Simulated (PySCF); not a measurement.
## Where the electron goes

CH11NSi3.
Geometry (GFN2-xTB, Å), atoms numbered from 1 in this order:
```xyz
16
CH11NSi3 angstrom
N     -3.1521    0.0117   -0.2121
Si    -1.6562    0.3518    0.5800
Si    -0.0435   -0.7710   -0.6203
C      1.6111   -0.7924    0.3247
Si     2.4028    0.9020    0.6288
H     -3.3788   -0.9394   -0.4526
H     -3.9865    0.4873    0.0916
H     -1.6651   -0.0025    2.0181
H     -1.5911    1.8175    0.5444
H      0.2266   -0.2068   -1.9522
H     -0.3960   -2.1827   -0.8870
H      1.4605   -1.2865    1.2857
H      2.3187   -1.4150   -0.2232
H      3.6667    0.7417    1.3574
H      2.6815    1.5592   -0.6500
H      1.4938    1.7340    1.4229
```

Level of theory: TDDFT wB97X-D/def2-SVPD, vertical, gas phase, core orbitals frozen in the response (PySCF).

Frontier orbitals with the atoms that hold most of them (Löwdin shares over 4%, at most four atoms; ? is withheld):

```csv
orbital,ε (eV),atoms
HOMO-3,-10.97,"Si3 23%, H10 20%, C4 16%, Si5 9%"
HOMO-2,-10.45,"C4 32%, Si3 19%, Si5 18%, H11 14%"
HOMO-1,-10.18,?
HOMO,?,?
LUMO,1.25,"Si2 23%, Si3 19%, H9 7%, Si5 7%"
LUMO+1,1.92,"Si3 29%, Si2 23%, Si5 8%, H10 8%"
LUMO+2,2.09,"Si2 23%, Si3 18%, Si5 17%, H11 5%"
```

Q: Give the leading atoms of the HOMO-1.

A: Si2 (bonded to N, Si and 2 H) 26%; Si3 (bonded to C, Si and 2 H) 24%; N1 (bonded to Si and 2 H) 13%; C4 (bonded to 2 Si and 2 H) 12%. By element: silicon 50% or more, nitrogen 13%, carbon 12%.

Q: Which atoms hold the HOMO, and with what shares?

A: N1 (bonded to Si and 2 H) 53%; Si2 (bonded to N, Si and 2 H) 16%; H8 (bonded to Si) 11%; Si3 (bonded to C, Si and 2 H) 5%. By element: nitrogen 53%, silicon 22% or more, hydrogen 11% or more.

Q: What is the HOMO energy, and the HOMO–LUMO gap?

A: ε(HOMO) = -9.21 eV; the gap is 10.46 eV (0.3845 hartree).

Q: How does S1 compare with the orbital gap of 10.46 eV?

A: S1 is at 5.91 eV (f = 0.0045), 4.55 eV below the gap, made of HOMO→LUMO (88%). 

Q: Give energy, strength and leading configuration of S1, S5 and S6, and follow the Löwdin shares of the leading atoms from the occupied to the empty orbital.

A: 
- S1 (5.91 eV, f 0.0045), HOMO→LUMO (88%): N1 53% → at most 7%, Si2 16% → 23%, Si3 5% → 19%
- S5 (7.57 eV, f 0.047), HOMO-2→LUMO (82%): C4 32% → at most 7%, Si3 19% → 19%, Si2 at most 14% → 23%
- S6 (7.68 eV, f 0.0071), HOMO-1→LUMO+1 (76%): Si2 26% → 23%, Si3 24% → 29%

On x86-64 server, one thread, shared host, this took 41 s of wall time.

One conformer stands for the species.
